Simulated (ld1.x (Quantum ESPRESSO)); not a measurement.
# Building the TM potential for Zr (Z = 40) (PBE, fully relativistic).

Zr, norm-conserving Troullier–Martins (Kleinman–Bylander form), made with ld1.x (Quantum ESPRESSO) 7.5 (PBE, fully relativistic). Core [Kr], reference 4d2 5s2 5p0. Waves: 5p (bound, empty): rc 4.05 bohr; 4d (bound): rc 2.45 bohr; 5s (bound): rc 2.65 bohr. Local part: the s channel. Core correction: Bessel-smoothed model core inside 1.80 bohr.

Open shells are filled in proportion to 2j + 1 (rel_dist='average').

All-electron outer shells of the reference configuration (PBE, scalar-relativistic, ld1.x):

```csv
shell,level (eV),outermost node (bohr),outermost maximum (bohr)
4s,-54.50,0.55,1.08
4p,-32.46,0.56,1.17
5s,-4.44,1.47,3.15
4d,-3.60,0.58,1.59
5p,-1.47,1.70,4.15
```

Results:

| Quantity | Value |
| --- | --- |
| Cutoffs needed | 25 Ry and 30 Ry (the cutoffs (Ry, on a coarse ladder) from which the occupation-weighted sum of valence levels, in a spherical-Bessel basis at the reference potential, stays within 10 and 1 mRy of its value at 400 Ry) |
| Ghost test | no extra level below or beside the all-electron valence levels (p1/2, p3/2, d3/2, d5/2, s, f tested) (spherical-Bessel basis up to 400 Ry, 20 bohr box) |
| Largest excitation error | -295 meV (all-electron minus pseudo) for 4d1 5s0 5p0, out of 7 test configurations |

Generation and tests took about 1.8 s on one core of a shared server CPU.
